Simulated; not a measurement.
Correlation energies from several functionals, in hartree. Species: B4+ 1s1; Tc [Kr] 4d5 5s2. All-electron calculation, non-relativistic Kohn-Sham, exchange-only B88, spin-polarised, spherical densities, point nucleus. Program: a radial shooting solver on a logarithmic mesh with Libxc functionals. Every spin shell is full or empty, so the densities are truly spherical. Functionals are evaluated on that one density, not self-consistently.

[
 {"functional": "PW92", "B4+": "-0.040561", "Tc": "-3.9336"},
 {"functional": "Wigner", "B4+": "0", "Tc": "-2.1771"},
 {"functional": "Chachiyo", "B4+": "-0.040136", "Tc": "-3.8745"},
 {"functional": "PBE", "B4+": "-0.0061918", "Tc": "-2.1425"},
 {"functional": "PW91", "B4+": "-0.0083110", "Tc": "-2.3218"},
 {"functional": "OP (B88)", "B4+": "0", "Tc": "-2.0001"},
 {"functional": "TPSS", "B4+": "0", "Tc": "-2.1441"},
 {"functional": "r2SCAN", "B4+": "0", "Tc": "-2.1748"},
 {"functional": "B95", "B4+": "0", "Tc": "-2.5920"}
]

Run times: of two timed runs behind this, the shorter took 0.05 s of wall time and the longer 0.24 s, on one thread (processor not recorded).
